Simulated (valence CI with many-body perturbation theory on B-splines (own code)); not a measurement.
# E1 transitions of Db⁹¹⁺

Calculated by configuration interaction combined with many-body perturbation theory (CI+MBPT): four valence electrons over a frozen Dirac-Fock core [Ne], a basis of 11 s, 11 p, 10 d, 8 f, 5 g, 2 h functions for each j, with the one-electron correlation potential Σ1, the two-electron term Σ2, the three-electron term Σ3, Breit, model QED; selected CI, second order for the rest, scaled by the run's own slope (own B-spline code, finite nucleus).

The last digits are not significant, and no measured levels were compared; by estimate large intervals hold to a few tenths of a per cent, small ones and those within an open d or f shell to about a per cent. Among the levels kept, up to 690 cm⁻¹ of a level comes from second order outside the variational space, and about a tenth of that is noise between levels of different J, which matters for small intervals.

Lines 151 to 200 of 479 in falling wavelength, among levels below 61406 × 10³ cm⁻¹, chosen from the strongest by gf and those to the six lowest levels. Wavelengths and rates use the calculated energies. Electric multipoles are in the length gauge, E1 and E2 with the static RPA response of the core. Weak lines are less certain than strong ones. Lines between different terms over intervals too small for the method are left out, as are lines whose strength nearly cancels. The highest levels of a list are the least certain.

Levels are named by their leading jj configuration (3d3/2^4 stands for four electrons in 3d with j = 3/2), which in mixed levels can hold well under half, so a name can repeat and another be missing. Letters in brackets count levels of one name in rising energy.

```
λ vac (Å)                           Upper                           Lower   A (s⁻¹)  log gf  Branch %
    5.305      (3s 3p3/2^2 3d3/2) J=3 [a]          (3s^2 3p3/2 3d3/2) J=2  1.37e+13   -0.39      18.8
    5.291  (3s 3p1/2 3p3/2 3d3/2) J=2 [a]          (3s^2 3p1/2 3d3/2) J=2  1.31e+12   -1.56      52.7
    5.283      (3s 3p1/2 3p3/2^2) J=2 [a]          (3s^2 3p1/2 3p3/2) J=2  2.08e+11   -2.36       1.5
    5.281  (3s 3p1/2 3p3/2 3d3/2) J=2 [a]          (3s 3p1/2^2 3p3/2) J=1  9.87e+11   -1.69      39.7
    5.279      (3s 3p3/2 3d3/2^2) J=2 [a]  (3s 3p1/2 3p3/2 3d3/2) J=1 [d]  1.31e+13   -0.56      12.0
    5.275  (3s 3p1/2 3p3/2 3d5/2) J=2 [a]          (3s^2 3p1/2 3d5/2) J=2  7.44e+12   -0.81      78.5
    5.268  (3s 3p1/2 3p3/2 3d3/2) J=1 [a]          (3s^2 3p1/2 3d3/2) J=2  7.34e+11   -2.04      37.2
    5.266      (3s 3p3/2^2 3d3/2) J=2 [b]          (3s^2 3p3/2 3d3/2) J=1  1.24e+13   -0.59      10.6
    5.265      (3s 3p1/2 3p3/2 3d3/2) J=0          (3s 3p1/2^2 3p3/2) J=1  4.40e+11   -2.74      86.1
    5.256          (3s 3p3/2^2 3d5/2) J=5          (3s^2 3p3/2 3d5/2) J=4  2.04e+13   -0.03      99.3
    5.255      (3s 3p1/2 3p3/2^2) J=2 [a]          (3s^2 3p1/2 3p3/2) J=1  1.36e+13   -0.55      98.0
    5.250  (3s 3p1/2 3p3/2 3d3/2) J=2 [d]          (3s^2 3p1/2 3d3/2) J=1  7.78e+12   -0.79       6.6
    5.248  (3s 3p1/2 3p3/2 3d3/2) J=3 [a]          (3s^2 3p1/2 3d3/2) J=2  8.62e+11   -1.60      37.7
    5.243      (3s 3p3/2^2 3d5/2) J=4 [a]          (3s^2 3p3/2 3d5/2) J=4  1.41e+13   -0.28      57.2
    5.240      (3s 3p3/2 3d3/2^2) J=3 [a]  (3s 3p1/2 3p3/2 3d3/2) J=2 [e]  2.43e+13   -0.15      26.9
    5.239   (3p1/2 3p3/2^2 3d3/2) J=1 [a]  (3s 3p1/2 3p3/2 3d3/2) J=1 [b]  2.05e+13   -0.60      21.9
    5.235       (3p1/2 3p3/2^2 3d3/2) J=3  (3s 3p1/2 3p3/2 3d3/2) J=2 [d]  4.58e+12   -0.88       4.2
    5.235          (3s 3p3/2^2 3d3/2) J=4          (3s^2 3p3/2 3d3/2) J=3  3.60e+13    0.12      50.0
    5.233       (3p1/2 3p3/2^2 3d3/2) J=0  (3s 3p1/2 3p3/2 3d3/2) J=1 [c]  5.56e+13   -0.64      64.5
    5.221      (3s 3p3/2^2 3d3/2) J=1 [a]      (3s 3p1/2 3p3/2^2) J=1 [b]  2.23e+13   -0.56      34.3
    5.218  (3s 3p1/2 3p3/2 3d5/2) J=3 [b]          (3s^2 3p1/2 3d5/2) J=3  6.96e+12   -0.70      76.8
    5.213          (3s 3p1/2 3p3/2^2) J=3          (3s^2 3p1/2 3p3/2) J=2  9.39e+12   -0.57      98.9
    5.212       (3p1/2 3p3/2^2 3d3/2) J=3  (3s 3p1/2 3p3/2 3d3/2) J=3 [c]  4.41e+12   -0.90       4.1
    5.212   (3p1/2 3p3/2 3d3/2^2) J=2 [b]      (3s 3p1/2 3d3/2^2) J=1 [b]  1.79e+13   -0.44      20.0
    5.211       (3p1/2 3p3/2^2 3d3/2) J=4  (3s 3p1/2 3p3/2 3d3/2) J=3 [c]  1.08e+13   -0.40      11.9
    5.210  (3s 3p1/2 3p3/2 3d3/2) J=2 [a]          (3s 3p1/2^2 3p3/2) J=2  5.60e+10   -2.94       2.2
    5.202   (3p1/2 3p3/2^2 3d3/2) J=2 [a]  (3s 3p1/2 3p3/2 3d3/2) J=2 [c]  1.72e+13   -0.46      21.5
    5.201  (3s 3p1/2 3p3/2 3d5/2) J=4 [b]          (3s^2 3p1/2 3d5/2) J=3  4.74e+12   -0.76      76.9
    5.197       (3p1/2 3p3/2 3d3/2^2) J=3       (3p1/2^2 3p3/2 3d3/2) J=3  4.82e+12   -0.86       6.0
    5.195   (3p1/2 3p3/2^2 3d3/2) J=1 [b]          (3s^2 3d3/2^2) J=0 [a]  2.81e+13   -0.47      21.0
    5.191      (3s 3p3/2^2 3d3/2) J=1 [b]          (3s^2 3p3/2 3d3/2) J=2  2.75e+13   -0.48      22.3
    5.189       (3p1/2 3p3/2 3d3/2^2) J=4       (3p1/2^2 3p3/2 3d3/2) J=3  5.58e+13    0.31      72.9
    5.188  (3s 3p1/2 3p3/2 3d5/2) J=2 [b]          (3s^2 3p1/2 3d5/2) J=3  9.17e+12   -0.73      67.2
    5.187  (3s 3p1/2 3p3/2 3d3/2) J=1 [a]          (3s 3p1/2^2 3p3/2) J=2  1.15e+12   -1.86      58.3
    5.187  (3s 3p1/2 3d3/2 3d5/2) J=4 [a]          (3s 3p1/2^2 3d5/2) J=3  7.75e+12   -0.55      86.8
    5.186       (3p1/2 3p3/2^2 3d3/2) J=4  (3s 3p1/2 3p3/2 3d3/2) J=3 [b]  5.74e+13    0.32      63.1
    5.183      (3s 3p3/2 3d3/2^2) J=3 [b]  (3s 3p1/2 3p3/2 3d3/2) J=2 [e]  5.18e+13    0.16      32.1
    5.182   (3p1/2 3p3/2^2 3d3/2) J=1 [a]  (3s 3p1/2 3p3/2 3d3/2) J=2 [c]  1.35e+13   -0.79      14.4
    5.182      (3s 3p3/2^2 3d3/2) J=1 [b]          (3s^2 3p3/2 3d3/2) J=0  1.73e+13   -0.68      14.1
    5.181      (3s 3p3/2^2 3d3/2) J=2 [a]      (3s 3p1/2 3p3/2^2) J=2 [b]  2.51e+13   -0.30      37.6
    5.181  (3s 3p1/2 3p3/2 3d3/2) J=2 [e]          (3s^2 3p1/2 3d3/2) J=1  2.74e+13   -0.26      17.6
    5.181      (3s 3p3/2^2 3d5/2) J=2 [a]          (3s^2 3p3/2 3d5/2) J=3  1.50e+13   -0.52      47.1
    5.180  (3s 3p1/2 3p3/2 3d3/2) J=2 [b]          (3s^2 3p1/2 3d3/2) J=2  1.10e+12   -1.65       5.6
    5.180      (3s 3p3/2 3d3/2^2) J=2 [d]  (3s 3p1/2 3p3/2 3d3/2) J=2 [f]  2.82e+13   -0.25      11.7
    5.179      (3s 3p3/2 3d3/2^2) J=2 [b]  (3s 3p1/2 3p3/2 3d3/2) J=1 [d]  9.66e+12   -0.71       7.1
    5.179      (3s 3p3/2 3d3/2^2) J=1 [b]  (3s 3p1/2 3p3/2 3d3/2) J=2 [f]  2.00e+13   -0.62       8.8
    5.179             (3p1/2 3p3/2^3) J=1      (3s 3p1/2 3p3/2^2) J=1 [b]  1.81e+13   -0.66      11.2
    5.179       (3p1/2^2 3p3/2 3d5/2) J=2          (3s 3p1/2^2 3d5/2) J=2  1.01e+13   -0.69      57.8
    5.179      (3s 3p3/2^2 3d5/2) J=3 [b]          (3s^2 3p3/2 3d5/2) J=3  3.84e+12   -0.97       4.9
    5.178      (3s 3p3/2^2 3d5/2) J=1 [a]          (3s^2 3p3/2 3d5/2) J=2  4.21e+13   -0.29      91.6
```

Question: How does gf follow from A for the line at 5.191 Å?

Answer: gf = 1.4992 × (2J+1)_upper × A / σ², with σ = 19265054 cm⁻¹ and 2J+1 = 3: gf = 0.333.

Run time: the calculation behind this needed 2.1 min of wall time on one thread of Arm Neoverse V1. The host was shared, so the time is rough.
